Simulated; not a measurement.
Results of a calculation; reference values are marked as such.
Lv, 116 electrons, occupied as [Rn] 5f14 6d10 7s2 7p4 (a chosen configuration; the ground configuration is not known). Level of theory: Dirac Kohn-Sham, BLYP, spin-unpolarised, spherical densities, finite nucleus; open shells fill j = l - 1/2 first; Fermi nuclear charge, rms radius 6.12 fm (estimated from 0.836 A^(1/3) + 0.57 fm) (a radial shooting solver on a logarithmic mesh with Libxc functionals).

Spin-orbit splittings of the eigenvalues, e(l+1/2) - e(l-1/2), with zeta = 2 splitting/(2l+1) and mean radii in bohr:

shell  occ.  splitting (eV)  zeta (eV)  <r> j=l-1/2  <r> j=l+1/2
2p        6           13320       8881      0.02864      0.04280
3p        6            3241       2161      0.09192       0.1172
3d       10           526.6      210.6      0.09963       0.1063
4p        6           934.5      623.0       0.2096       0.2552
4d       10           144.5      57.80       0.2462       0.2580
4f       14           43.01      12.29       0.2368       0.2423
5p        6           274.8      183.2       0.4270       0.5146
5d       10           37.81      15.12       0.5396       0.5647
5f       14           8.530      2.437       0.6347       0.6496
6p        6           62.72      41.82       0.8905        1.109
6d       10           5.545      2.218        1.364        1.460
7p        4           6.069      4.046        2.377        3.481

Timing: the run behind this took 0.2 s (wall time) on one thread (processor not recorded).
